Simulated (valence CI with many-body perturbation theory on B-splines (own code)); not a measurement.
# Hs LXX: what the settings do

Calculated by configuration interaction combined with many-body perturbation theory (CI+MBPT): three valence electrons over a frozen Dirac-Fock core [Kr], a basis of 6 s, 6 p, 5 d, 5 f, 1 g functions for each j, with the one-electron correlation potential Σ1 (screened to all orders), the two-electron term Σ2, the three-electron term Σ3, Breit, model QED; selected single and double excitations, second order for the rest, scaled by the run's own slope (own B-spline code, finite nucleus).

The last digits are not significant, and no measured levels were compared; by estimate large intervals hold to a few tenths of a per cent, small ones and those within an open d or f shell to about a per cent. The list stops below the first excitations out of the core. Only levels of the ground parity were solved; by the run's estimate the other parity begins above the list, which can be wrong where configurations are misplaced.

The reference run has the lowest level (4d3/2^3) J=3/2 and an ionisation energy of 5117.87 eV. Its largest variational space holds 2175 state functions.

Levels are named by their leading jj configuration (3d3/2^4 stands for four electrons in 3d with j = 3/2), which in mixed levels can hold well under half, so a name can repeat and another be missing. Letters in brackets count levels of one name in rising energy.

Changed runs:
A. shift of the energy in Σ1 (hartree) 0 → 28.8
B. scale of Σ1 1 → 0
C. shift of the energy in Σ1 (hartree) 0 → -86.4
D. closed core [Kr] → [Kr] 4d1 (bad on purpose)

Excitation energies of the reference run in cm⁻¹, and shifts in cm⁻¹:

| Level | Reference | A | B | C |
| --- | --- | --- | --- | --- |
| (4d3/2^2 4d5/2) J=5/2 [a] | 1029100 | +3572 | -2228 | -89919 |
| (4d3/2^2 4d5/2) J=3/2 | 1057420 | +3565 | -2228 | -89694 |
| (4d3/2^2 4d5/2) J=9/2 | 1083970 | +3569 | -2232 | -89800 |
| (4d3/2^2 4d5/2) J=7/2 | 1088210 | +3579 | -2235 | -90047 |
| (4d3/2^2 4d5/2) J=1/2 | 1088250 | +3569 | -2229 | -89746 |
| (4d3/2^2 4d5/2) J=5/2 [b] | 1220650 | +3593 | -2244 | -90152 |
| Ionisation energy (eV) | 5117.87 | +0.56 | -3.31 | -0.63 |

Run D: It gave no result: the perturbation theory needs a core of closed shells. The program said: "the core must hold closed shells only".

Cost: 4 of the runs behind this took 22 s of wall time each, on one thread of Intel Xeon 6975P-C (Granite Rapids). The hosts were shared with other jobs, which can slow a run.
